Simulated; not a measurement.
Cost and result up the ladder for Ag(NCMe)Cl (C2H3AgClN) (8 atoms). The state is a singlet with charge 0. Geometry: PBE0-D4/def2-SVP.

Cartesian coordinates in Å:
```
Ag -1.180 -2.606 0.082
N -0.321 -0.708 0.019
C 0.154 0.341 -0.013
C 0.751 1.658 -0.053
H 1.719 1.615 -0.574
H 0.911 2.028 0.971
H 0.087 2.354 -0.586
Cl -2.120 -4.682 0.154
```

The program on 4 threads of Arm Neoverse V1 on a shared host. Times are rough, and most runs start from the orbitals of an earlier one. PBE0-D4/def2-TZVPD serves as the yardstick here, not as an exact answer. Differences are given only for rows in sets of like size (and for xTB, whose basis is part of the method), since another set adds its own error. Binding counts from free atoms at the same level (Ag doublet, N quartet, C triplet, H doublet, Cl doublet; other spins of the atoms weren't run), without zero-point energy or a counterpoise term.

In the def2 sets Ag takes a core potential; there is no spin–orbit coupling. LC-ωPBE has ω = 0.4 bohr⁻¹. B3LYP takes the VWN-RPA correlation. HSE06 is defined as in plane-wave codes, on full-range PBE exchange. Correlated methods freeze 8 core orbitals; core or outer-core shells of Ag are correlated, in sets that lack core-valence functions.

Correlated methods converge slowly with the basis.

```json
{"level": "PBE-D4/def2-SVP", "functions": "106", "wall time": "0.9 s", "binding energy per atom (eV)": "4.06", "difference from PBE0-D4/def2-TZVPD (eV)": "–", "remarks": "–"}
{"level": "LDA (SPW92)/def2-TZVP", "functions": "188", "wall time": "0.95 s", "binding energy per atom (eV)": "4.51", "difference from PBE0-D4/def2-TZVPD (eV)": "0.61", "remarks": "–"}
{"level": "PBE-D4/def2-TZVP", "functions": "188", "wall time": "1.6 s", "binding energy per atom (eV)": "4.02", "difference from PBE0-D4/def2-TZVPD (eV)": "0.12", "remarks": "–"}
{"level": "revPBE-D4/def2-TZVP", "functions": "188", "wall time": "1.6 s", "binding energy per atom (eV)": "3.90", "difference from PBE0-D4/def2-TZVPD (eV)": "-0.01", "remarks": "–"}
{"level": "LC-ωPBE/def2-TZVP", "functions": "188", "wall time": "2 s", "binding energy per atom (eV)": "3.88", "difference from PBE0-D4/def2-TZVPD (eV)": "-0.02", "remarks": "–"}
{"level": "PBE-D4/def2-TZVPD", "functions": "224", "wall time": "2 s", "binding energy per atom (eV)": "4.02", "difference from PBE0-D4/def2-TZVPD (eV)": "0.12", "remarks": "–"}
{"level": "PBE0-D4/def2-TZVP", "functions": "188", "wall time": "2.2 s", "binding energy per atom (eV)": "3.90", "difference from PBE0-D4/def2-TZVPD (eV)": "0.00", "remarks": "–"}
{"level": "HSE06-D4/def2-TZVP", "functions": "188", "wall time": "2.4 s", "binding energy per atom (eV)": "3.90", "difference from PBE0-D4/def2-TZVPD (eV)": "0.00", "remarks": "–"}
{"level": "PBE0-D4/def2-TZVPD", "functions": "224", "wall time": "2.8 s", "binding energy per atom (eV)": "3.90", "difference from PBE0-D4/def2-TZVPD (eV)": "0.00", "remarks": "–"}
{"level": "B3LYP-D4/def2-TZVP (with forces)", "functions": "188", "wall time": "3 s", "binding energy per atom (eV)": "3.87", "difference from PBE0-D4/def2-TZVPD (eV)": "-0.03", "remarks": "–"}
{"level": "r2SCAN-D4/def2-TZVP", "functions": "188", "wall time": "3.3 s", "binding energy per atom (eV)": "3.90", "difference from PBE0-D4/def2-TZVPD (eV)": "0.00", "remarks": "–"}
{"level": "r2SCAN-D4/def2-TZVPD", "functions": "224", "wall time": "4.5 s", "binding energy per atom (eV)": "3.90", "difference from PBE0-D4/def2-TZVPD (eV)": "0.00", "remarks": "–"}
{"level": "B97M-V/def2-TZVP", "functions": "188", "wall time": "7 s", "binding energy per atom (eV)": "3.89", "difference from PBE0-D4/def2-TZVPD (eV)": "-0.01", "remarks": "–"}
{"level": "CCSD(T)/def2-TZVP", "functions": "188", "wall time": "1.7 min", "binding energy per atom (eV)": "3.75", "difference from PBE0-D4/def2-TZVPD (eV)": "-0.15", "remarks": "test for broken spin undecided"}
```
